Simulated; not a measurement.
Species: Mg IV. Configuration: [He] 2s1.5 2p5 3s0.5 (fractional occupations, a model configuration).

Calculated with a radial shooting solver on a logarithmic mesh with Libxc functionals: Dirac Kohn-Sham, LDA (Slater exchange, Perdew-Wang correlation), spin-unpolarised, spherical densities, finite nucleus; open shells fill j = l - 1/2 first; Fermi nuclear charge, rms radius 3.057 fm.

Energy parts (eV):
part                      energy
total                  -5273.344
kinetic                 5277.181
electron-nucleus      -12181.279
Hartree                 2004.596
exchange-correlation    -373.841

Orbitals (lengths in bohr, moments of r in powers of bohr; r(max) is where P^2 peaks; r(90%) holds 90 % of the orbital's charge):
orbital	occ.	eigenvalue (eV)	<r^2>	<r^4>	r(90%)	r(max)
1s1/2	2	-1322.337	0.02313	0.001387	0.234	0.08535
2s1/2	1.5	-136.3700	0.5276	0.5089	1.05	0.5354
2p1/2	2	-104.7091	0.4930	0.5288	1.05	0.4566
2p3/2	3	-104.3725	0.4956	0.5340	1.05	0.4580
3s1/2	0.5	-34.1550	4.897	36.67	3.06	1.846
3p1/2	0	-27.4838	5.889	54.45	3.38	2.004
3p3/2	0	-27.4435	5.906	54.74	3.39	2.007
4s1/2	0	-14.5801	21.51	653.1	6.23	4.243

The highest occupied level is 3s1/2 at -34.155 eV. The density falls to 0.001 e/bohr^3 at r = 2.95 bohr.

Timing: the calculation behind this took 0.08 s of wall time on one thread (processor not recorded).
